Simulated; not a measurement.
C22H28, a nanocrystal cut from cubic diamond. The state is a triplet with charge 0. Geometry PBE-D4/def2-SVP, that of the neutral singlet; atoms count from 1.

Cartesian coordinates in Å:
```
C -0.810 -0.503 2.547
C -2.264 1.011 1.117
C 0.082 -2.650 1.602
C 1.637 -0.730 2.046
C 0.196 0.763 0.608
C 2.661 0.553 0.107
C 1.087 -1.375 -0.336
C 1.225 2.048 -1.305
C -1.357 -1.147 0.165
C -2.813 0.364 -1.245
C -0.347 0.118 -1.747
C -1.253 2.278 -0.797
C 2.120 -0.095 -2.256
C 0.385 -1.471 2.545
C -1.074 0.037 1.131
C -2.512 1.544 -0.305
C -0.160 -2.120 0.181
C 1.419 -0.195 0.620
C -0.044 1.328 -0.819
C 2.424 1.085 -1.316
C 0.867 -0.833 -1.763
C -1.619 -0.602 -1.254
H -1.723 -1.016 2.923
H -0.614 0.349 3.236
H -2.060 1.854 1.814
H -3.172 0.493 1.498
H -0.812 -3.206 1.959
H 0.930 -3.368 1.602
H 1.879 0.117 2.725
H 2.517 -1.410 2.055
H 0.415 1.619 1.291
H 2.897 1.393 0.798
H 3.537 -0.132 0.123
H 1.954 -2.076 -0.342
H 1.434 2.916 -0.642
H 1.049 2.458 -2.324
H -2.266 -1.683 0.523
H -3.731 -0.168 -0.912
H -3.011 0.734 -2.274
H -0.523 0.502 -2.778
H -1.029 3.145 -0.137
H -1.420 2.688 -1.818
H 2.985 -0.793 -2.288
H 1.963 0.271 -3.294
H 0.561 -1.849 3.574
H -3.373 2.246 -0.295
H -0.380 -2.969 -0.504
H 3.330 1.622 -1.669
H 0.642 -1.688 -2.439
H -1.831 -1.458 -1.932
```

Single mean-field runs in def2-TZVP are fitted with def2-universal-jkfit. At PBE0-D4/def2-TZVP a singlet of charge 0 lies 6.77 eV below the triplet at the same geometry.

(1) Estimate the Mulliken populations of the heavy atoms from the PBE0/def2-TZVP orbitals of the program.

(2) Where does the spin sit?

(3) And the Mayer bond orders between heavy atoms (over 0.3)?

Answers

(1) 
```tsv
atom	charge (e)	spin (α − β)
C1	-0.07	-0.17
C2	-0.02	-0.18
C3	-0.11	-0.16
C4	-0.08	-0.18
C5	-0.34	0.20
C6	-0.08	-0.18
C7	-0.10	-0.12
C8	-0.07	-0.17
C9	-0.11	-0.09
C10	-0.05	-0.19
C11	-0.11	-0.09
C12	-0.02	-0.18
C13	-0.11	-0.16
C14	0.04	0.10
C15	0.08	0.09
C16	0.04	0.10
C17	0.06	0.06
C18	0.07	0.11
C19	0.08	0.09
C20	0.04	0.10
C21	0.06	0.06
C22	0.07	0.03
```
Mulliken values depend strongly on the basis.

(2) Summed by element: C -0.92, H 2.92, of 2 unpaired in all. Largest on single atoms: H34 0.23, C5 0.20, C10 -0.19.

(3) C1–C14 1.00 (1.54 Å); C1–C15 0.96 (1.54 Å); C2–C15 0.88 (1.54 Å); C2–C16 1.01 (1.54 Å); C3–C14 1.02 (1.54 Å); C3–C17 0.99 (1.54 Å); C4–C14 1.02 (1.54 Å); C4–C18 0.95 (1.54 Å); C5–C15 1.13 (1.55 Å); C5–C18 1.06 (1.55 Å); C5–C19 1.14 (1.55 Å); C6–C18 0.95 (1.54 Å); C6–C20 1.02 (1.54 Å); C7–C17 1.01 (1.54 Å); C7–C18 1.07 (1.55 Å); C7–C21 1.02 (1.54 Å); C8–C19 0.95 (1.54 Å); C8–C20 1.00 (1.54 Å); C9–C15 1.08 (1.55 Å); C9–C17 0.97 (1.54 Å); C9–C22 1.02 (1.54 Å); C10–C16 1.02 (1.54 Å); C10–C22 0.95 (1.54 Å); C11–C19 1.08 (1.55 Å); C11–C21 0.97 (1.54 Å); C11–C22 1.02 (1.54 Å); C12–C16 1.01 (1.54 Å); C12–C19 0.88 (1.54 Å); C13–C20 1.02 (1.54 Å); C13–C21 0.98 (1.54 Å).
